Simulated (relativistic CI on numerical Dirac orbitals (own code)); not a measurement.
Method of calculation: Dirac-Coulomb-Breit CI, separate exchange-only KLI orbitals for each configuration, model QED (radiative potential, 1s self-energy scaled to tabulated hydrogen-like ionisation energies), unscaled Slater integrals (own radial code, finite nucleus).

The strongest absorption lines from the ground level of an ion, among the configurations computed and to levels below about 1840 eV (vacuum wavelength in nm, gf): 1.1914 (0.39), 1.2089 (0.88), 1.2187 (1.5), 1.2314 (1.4), 1.3221 (0.12), 1.3532 (0.36), 2.6410 (0.76), 2.7693 (0.2).

**Question.** Which ion is it?
A. Au LXIV
B. At LXXII
C. At LXX
D. At LXVIII

**Answer.** C. At LXX has 16 electrons and the ground level 3s²3p⁴ ³P2; the strongest line goes to 3s²3p³3d ³D°2. The pattern of lines fixes the number of electrons, and along that sequence the line energies rise steadily with the charge (about as its square where n changes within one kind of shell, about linearly where n is kept but much faster in heavy ions where fine structure, which grows about as Z⁴, sets the gap, and irregularly where shells cross), which fixes Z. Configurations outside the model, such as inner-shell arrays, can give stronger lines. At this charge energies of transitions that change n are usually good to better than 1 %, and those within a shell (Δn = 0) to a few per cent.

LS names give the leading component of a level, which can be under half, so a name can repeat, a term be missing and a line seem to break the LS rules.

Timing: the calculation behind this took 1.5 s of wall time on one thread of Intel Xeon 6975P-C (Granite Rapids). The host was shared with other jobs.
